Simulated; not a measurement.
Reactions of C3H7ClSi (`[SiH3]C1(Cl)CC1`).

Program: an electronic-structure code. Geometries: PBE0-D4/def2-TZVP. ΔE: electronic, gas phase. CBS: MP2 limit from def2 TZ/QZ plus the TZ coupled-cluster correction, frozen cores. This one scheme is used for every species, atoms too. Open shells (•) are unrestricted, without spin–orbit coupling. Spin–orbit coupling would lower the free atoms: a little for C, Cl, Si. Each species was taken in one conformer, which may not be the lowest.

(1) Order these by ΔE at CCSD(T)/CBS, lowest first. (Estimate.)
A. `[SiH3]C1(Cl)CC1` + H₂O → `OC1([SiH3])CC1` + HCl
B. `[SiH3]C1(Cl)CC1` → 3 C• + Cl• + 7 H• + Si•
C. `[SiH3]C1(Cl)CC1` → `C=C([SiH3])CCl`
D. `[SiH3]C1(Cl)CC1` → `C[Si]1(Cl)CC1`
E. `[SiH3]C1(Cl)CC1` → `C[C@H]1C[Si@H]1Cl`
F. `[SiH3]C1(Cl)CC1` + HCl → `ClC1(Cl)CC1` + SiH₄
G. `[SiH3]C1(Cl)CC1` + H₂ → `[SiH3]C1CC1` + HCl

Largest T1 diagnostic: 0.012, for Si•.

Results:

(1) D (-1.95 eV), E (-1.44 eV), G (-0.83 eV), C (-0.28 eV), A (+0.34 eV), F (+0.74 eV), B (+45.17 eV).

Wall times of runs on species here: PBE0-D4/def2-TZVP relaxation (11 runs), 0.15 to 52 s each. They ran on 2 to 4 threads of various AMD EPYC, Arm Neoverse and Intel Xeon processors (where recorded). Some shared hosts; development build.
